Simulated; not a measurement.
Task: All-electron atom: Lr II in [Rn] 5f14 7s2. All-electron calculation, scalar-relativistic Kohn-Sham, SOGGA, spin-polarised, spherical densities, point nucleus. Program: a radial shooting solver on a logarithmic mesh with Libxc functionals. Some entries of the table are withheld. Estimate them.

orbital,occ.,eigenvalue (eV),<1/r> (bohr^-1)
1s,2,-154310.0,154.8
2s,2,-30198.48,36.46
2p,6,-23831.44,(1)
3s,2,-7892.520,13.22
3p,6,-6171.792,10.89
3d,10,-4954.250,9.951
4s,2,-2142.782,5.787
4p,6,-1584.701,4.887
4d,10,-1120.729,4.401
4f,14,-660.5401,4.059
5s,2,-507.5838,2.696
5p,6,-327.0927,2.260
5d,10,-165.8493,(2)
6s,2,-79.0898,1.142
6p,6,-37.7246,0.8613
5f,14,(3),1.347
7s,2,(4),0.3943

Result: 
(1) 2p <1/r> (bohr^-1): 27.98
(2) 5d <1/r> (bohr^-1): 1.903
(3) 5f eigenvalue (eV): -19.6552
(4) 7s eigenvalue (eV): -11.3923

Cost: the run behind this needed 0.62 s of wall time on one thread (processor not recorded).
